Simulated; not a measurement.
Consider the ligand exchange at a Ti–N bond: `CC(C)[NH][Ti]([Cl])([Cl])[Cl]` + H₂S → `[SH][Ti]([Cl])([Cl])[Cl]` + `CC(C)N`.

Program: an electronic-structure code. Geometries: PBE0-D4/def2-TZVP. ΔE: electronic, gas phase. CBS: MP2 limit from def2 TZ/QZ plus the TZ coupled-cluster correction, frozen cores. This one scheme is used for every species. Functionals use def2-TZVPP. HSE06 is defined as in plane-wave codes. For Ti outer-core shells are correlated without core-valence functions, which leaves a few kJ/mol of doubt a bond. Scalar relativity is left out up to krypton. Each species was taken in one conformer, which may not be the lowest.

```tsv
level	ΔE (kcal/mol)	difference from CCSD(T)/CBS
PBE-D4	-0.4	-2.9
B97M-V	-0.6	-3.1
r2SCAN0-D4	0.4	-2.1
ωB97X-V	2.7	0.2
r2SCANh	-0.8	-3.3
HSE06	-1.5	-4.0
CAM-B3LYP	0.9	-1.6
SCS-MP2/def2-TZVPP	2.0	-0.5
MP2/def2-QZVPP	1.2	-1.3
MP2/CBS(def2)	1.3	-1.2
CCSD(T)/CBS	2.5	0
```

Largest T1 diagnostic among the species: 0.026, so the coupled-cluster value is less sure than usual.

The D4 term adds +2.8 kcal/mol with B3LYP and +1.8 kcal/mol with PBE0; it sums over pairs of atoms, weighted by their polarisabilities, and B3LYP, whose exchange is more repulsive, gets the larger term. Leaving LDA and LC-ωPBE aside and taking each functional with its dispersion term where it has one, the values, not all of them listed here, spread over 3.7 kcal/mol, from B2PLYP to CAM-B3LYP-D4. LDA lies +2.3 kcal/mol from PBE without D4.

B3LYP here is the variant with VWN-RPA as its local correlation; programs differ in this.

CCSD(T)/CBS has its own doubt, a few kJ/mol and more with outer-core shells, so smaller differences from it don't rank the levels.

Wall-clock times of runs on species here (3 to 16 atoms): PBE-D4/def2-TZVPP single point (4 runs), 0.2 to 10 s each on 2 to 5 threads, plus one NVIDIA H100 GPU for one of the runs; PBE0-D4/def2-TZVP vibrational analysis (4 runs), 2.9 s to 4.6 min each on 2 to 5 threads, plus one NVIDIA H100 GPU for one of the runs. They ran on AMD EPYC 7R13 or Arm Neoverse V2 (where recorded). Some hosts and some GPUs were shared with other jobs. The program was a development build.
